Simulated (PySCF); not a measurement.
Ga(Cl)(Me)(OH) (CH4ClGaO), SMILES [CH3][Ga]([OH])[Cl].

Geometry: TPSSh-D3(BJ)/def2-SVP. The structure was generated by enumeration; whether it is a known compound was not checked. Other conformers were not sampled.

Two levels are set side by side: TDA-PBE/def2-SVPD (PySCF) and TDA-B3LYP/def2-SVPD (PySCF). Vertical, same geometry. The lowest singlet is HOMO−1→LUMO 93 % with PBE and HOMO→LUMO+1 98 % with the other functional; states are paired by order. Differences are taken from unrounded values.

```csv
quantity,TDA-PBE
lowest singlet excitation (eV),5.88
lowest triplet excitation (TDA) (eV),5.52
first bright state (f over 0.05) (eV),6.95
its oscillator strength,0.20
```

Problem. These are the TDA-PBE values. What does TDA-B3LYP give? (An estimate is asked for; the answer gives what the named calculation found.)

Solution. 
```json
[
 {"quantity": "lowest singlet excitation (eV)", "TDA-B3LYP": "6.36", "TDA-PBE minus TDA-B3LYP": "-0.49"},
 {"quantity": "lowest triplet excitation (TDA) (eV)", "TDA-B3LYP": "5.94", "TDA-PBE minus TDA-B3LYP": "-0.42"},
 {"quantity": "first bright state (f over 0.05) (eV)", "TDA-B3LYP": "6.41", "TDA-PBE minus TDA-B3LYP": "0.54"},
 {"quantity": "its oscillator strength", "TDA-B3LYP": "0.06", "TDA-PBE minus TDA-B3LYP": "0.13"}
]
```

Functionals without exact exchange tend to place singlet excitations lower, as here. Differences between two approximate levels are no errors against the true value.

Rough cost on one machine, each run with all the roots and properties that it gave: TDA-B3LYP against TDA-PBE about 2 times.
